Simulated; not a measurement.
Q: The francium ion Fr12+ is in [Xe] 4f14 5d7. Calculated with a radial shooting solver on a logarithmic mesh with Libxc functionals: scalar-relativistic Kohn-Sham, PBEsol, spin-polarised, spherical densities, finite nucleus; Fermi nuclear charge, rms radius of each element as measured or else 0.836 A^(1/3) + 0.57 fm. Open shells are filled with parallel spins first. One electron is removed from 4f, 5s, 5p, 5d in turn, with full relaxation. Which removal costs least, and what does each cost?

A: 5d 247.46 eV; 5p 340.49 eV; 5s 422.61 eV; 4f 461.22 eV. The 5d electron leaves first.

Run times: 5 timed runs behind this took 0.25 to 0.26 s of wall time each (median 0.25 s), on one thread (processor not recorded).
